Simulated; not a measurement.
Species: Fe V. Configuration: [Ar] 3d4. Method: Dirac Kohn-Sham, PBE, spin-unpolarised, spherical densities, finite nucleus; open shells fill j = l - 1/2 first; Fermi nuclear charge, rms radius 3.7377 fm; computed with a radial shooting solver on a logarithmic mesh with Libxc functionals.

Radial electron density D(r) = 4 pi r^2 rho(r):

```
   r/bohr * D(r) (the largest magnitude, 34.8, reaches the edge; | marks zero)
 0.007132 |        *
 0.008995 |            *
  0.01143 |                 *
  0.01442 |                       *
  0.01833 |                               *
   0.0233 |                                       *
  0.02939 |                                             *
  0.03736 |                                                *
  0.04712 |                                                *
   0.0599 |                                            *
  0.07614 |                                       *
  0.09603 |                                      *
   0.1221 |                                           *
    0.154 |                                                   *
   0.1957 |                                                      *
   0.2488 |                                             *
   0.3138 |                               *
   0.3989 |                    *
    0.503 |                    *
   0.6395 |                        *
   0.8064 |                      *
    1.025 |              *
    1.303 |      *
    1.644 | *
    2.089 |*
    2.635 *
     3.35 *
```

D(r) has 3 maxima, at r = 0.0408, 0.187, 0.682 bohr, and minima at 0.0894, 0.443 bohr, inside which lie 2.13, 10.64 electrons.

Cost: the calculation behind this took 0.08 s on one thread (processor not recorded).
